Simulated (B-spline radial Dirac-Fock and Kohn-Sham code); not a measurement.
## Cm⁶⁺: non-radiative channels of the 3s vacancy

System: the Cm⁶⁺ ion in the configuration 1s2 2s2 2p6 3s2 3p6 3d10 4s2 4p6 4d10 4f14 5s2 5p6 5d10 5f4 6s2 6p6.

These are calculated numbers from a radial B-spline solver; the model is one-electron (LDA, Dirac) transition rates at Dirac-Fock energies. Kinetic energies are configuration averages from the vacuum level; the two-hole energies are estimated from single-hole states.

```
transition  kinetic energy (eV)  width (meV)  share (%)
   M1-M2O3                35.67          404        2.1
   M1-M3N3                139.0          724        3.7
   M1-M2O4                152.2          233        1.2
   M1-M2O5                163.9          300        1.5
   M1-M4N1                273.5          543        2.8
   M1-M3N5                480.9          520        2.7
   M1-M5N1                488.8          735        3.8
   M1-M3N6                861.2         4300       22.0
   M1-M3N7                876.8         5140       26.3
   M1-M5N3                972.2          253        1.3
   M1-M3O1                983.6          237        1.2
   M1-M3O2               1059.8          247        1.3
   M1-M5N4               1259.3          255        1.3
   M1-M5N5               1315.7          339        1.7
   M1-M5N6               1695.7          254        1.3
   M1-M5N7               1712.2          372        1.9
```

Coster-Kronig rates are the weakest part of this model and often come out 1.5 to 2.5 times too large. The listed channels hold 76 % of the non-radiative rate. Summed by principal shells, of 19.5 eV in all: MMN 75.6 %, MMO 13.2 %, MNN 6.6 %, MMP 2.2 %, MNO 1.9 %, MNP 0.2 %.
